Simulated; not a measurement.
Consider the substitution at a C–N bond: `CNC(C)=S` + `[OH][GeH3]` → `CC(=S)[O][GeH3]` + CH₃NH₂.

Program: an electronic-structure code. Geometries: PBE0-D4/def2-TZVP. ΔE: electronic, gas phase. CCSD(T)/CBS is the MP2 limit (def2-TZVPP, def2-QZVPP) plus CCSD(T) − MP2 in def2-TZVPP, frozen cores. DFT in def2-TZVPP. B3LYP here is the variant with VWN-RPA as its local correlation; programs differ in this. For Ge outer-core shells are correlated without core-valence functions, which leaves a few kJ/mol of doubt a bond. Scalar relativity is left out up to krypton.

| level | ΔE (kcal/mol) | difference from CCSD(T)/CBS |
| --- | --- | --- |
| PBE-D4 | 13.6 | 0.6 |
| ωB97M-V | 13.3 | 0.3 |
| B2PLYP | 13.5 | 0.5 |
| PBE | 13.7 | 0.7 |
| r2SCAN | 13.9 | 0.9 |
| PBE0 | 14.4 | 1.4 |
| B3LYP | 13.4 | 0.4 |
| MP2/def2-TZVPP | 14.0 | 1.0 |
| SCS-MP2/def2-TZVPP | 13.2 | 0.2 |
| CCSD/def2-TZVPP | 12.9 | -0.1 |
| CCSD(T)/def2-TZVPP | 12.7 | -0.3 |
| HF/def2-QZVPP | 13.4 | 0.4 |
| MP2/def2-QZVPP | 14.1 | 1.1 |
| SCS-MP2/def2-QZVPP | 13.4 | 0.4 |
| HF/CBS(def2) | 13.3 | 0.3 |
| MP2/CBS(def2) | 14.3 | 1.3 |
| CCSD(T)/CBS | 13.0 | 0 |

Largest T1 diagnostic among the species: 0.015.

From PBE to PBE0 (25 % exact exchange), in def2-TZVPP and without D4, ΔE moves by +0.7 kcal/mol.

CCSD(T)/CBS has its own doubt, a few kJ/mol and more with outer-core shells, so smaller differences from it don't rank the levels.

Wall-clock times of runs on species here (6 to 12 atoms): PBE-D4/def2-TZVPP single point (4 runs), 0.4 to 12 s each; CCSD(T)/def2-TZVPP single point (4 runs), 2.5 s to 7.3 min each. They ran on 2 to 4 threads of various Arm Neoverse and Intel Xeon processors (where recorded). Some hosts were shared, and the program was a development build.
